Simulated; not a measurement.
Two isomers of C7H12: A = `CC1=C(C)CCC1`, B = `CC1=CCCCC1`.

Isolated molecules relaxed with PBE0-D4/def2-TZVP; ΔE leaves out vibrations. CCSD(T)/CBS is the MP2 limit (def2-TZVPP, def2-QZVPP) plus CCSD(T) − MP2 in def2-TZVPP, frozen cores. Functionals use def2-TZVPP. B3LYP here is the variant with VWN-RPA as its local correlation; programs differ in this.

(1) Which isomer does CCSD(T)/CBS put lower? Give the gap. (Estimate.)

(2) Give E(B) − E(A) in kcal/mol with B3LYP, CCSD(T)/def2-TZVPP, B2PLYP, PBE-D4, ωB97M-V, HF/def2-TZVPP, r2SCAN-D4. (Best estimate.)

Largest T1 diagnostic: 0.010.

Answers

(1) Computed: B, by 1.3 kcal/mol.

(2) The program gave: B3LYP -0.5, CCSD(T)/def2-TZVPP -1.2, B2PLYP -0.7, PBE-D4 0.0, ωB97M-V -1.0, HF/def2-TZVPP -1.5, r2SCAN-D4 -0.8. None reverses the order clearly.

Wall-clock times of runs on species here: PBE0-D4/def2-TZVP relaxation (2 runs), 21 to 38 s each. They ran on one NVIDIA H100 GPU, with 2 threads of AMD EPYC 7R13. Shared hosts and GPUs; development build.
